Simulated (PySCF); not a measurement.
# From computed data to an observable: oscillator strength and radiative lifetime

In(F)2(Cl)(SH2) (ClF2H2InS), SMILES S.[F][In]([F])[Cl] (of its parts, which are bonded in the computed structure), neutral, multiplicity 1.

Geometry: PBE-D3(BJ)/def2-SVP. The def2 effective core potentials stand for the cores of In; spin–orbit coupling is left out.

TDA-PBE0/def2-SVPD in PySCF puts the first singlet state with f over 0.02 at 5.27 eV (vertical), with the transition dipole (-0.344, 0.368, 0.000) in atomic units.

Task: Find the oscillator strength, the wavelength and the radiative lifetime that this transition would have in vacuum if emission retraced absorption.

Result: 
|μ|² = 0.2538 au, so |μ| = 1.28 D. ΔE = 5.27/27.211 = 0.1937 hartree. f = (2/3) ΔE |μ|² = 0.033 (the program prints 0.033).
λ = 1239.84/5.27 = 235 nm; ν = 42505 cm⁻¹.
Einstein's coefficient A = 0.6670 ν² f s⁻¹ (ν in cm⁻¹) = 3.9e7 s⁻¹, so τ = 1/A = 25 ns. This state is S2; the lower singlet has f = 0.017. The figure is the radiative limit of this one transition; relaxation, internal conversion, crossing to triplets and a medium change what is measured.
